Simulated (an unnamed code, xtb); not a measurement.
Molecule: CuF$_{2}$ (charge +1, triplet). The spin state was set by rule; other spins were not relaxed. SMILES: [F][Cu+][F]

Atoms: Cu1, F2, F3. Bonds: Cu1-F2, Cu1-F3.

Optimised bond lengths (Å) and angles (degrees) at several levels: GFN-FF with xtb; GFN1-xTB with xtb; SVWN5/def2-TZVP with the unnamed code; PBE/def2-TZVP with the unnamed code; B3LYP-D3(BJ)/def2-TZVP with the unnamed code; wB97X-V/def2-TZVP with the unnamed code; MP2/def2-TZVP with the unnamed code. The MP2 run, on an unrestricted reference, ended in a symmetry-broken state with inequivalent F atoms (Mulliken charges −0.44 on F2 and +0.15 on F3), so its Cu1-F2 length is not directly comparable with the others.

```
coordinate  GFN-FF  GFN1-xTB  SVWN5/def2-TZVP  PBE/def2-TZVP  B3LYP-D3(BJ)/def2-TZVP  wB97X-V/def2-TZVP  MP2/def2-TZVP
----------  ------  --------  ---------------  -------------  ----------------------  -----------------  -------------
Cu1-F2       1.895     1.620            1.678          1.720                     [?]              1.698          1.664
F2-Cu1-F3    180.0     180.0            180.0          180.0                     [?]              177.1          180.0
```

### Question
Fill in the missing entries.

### Answer

- Cu1-F2, B3LYP-D3(BJ)/def2-TZVP: 1.711
- F2-Cu1-F3, B3LYP-D3(BJ)/def2-TZVP: 180.0
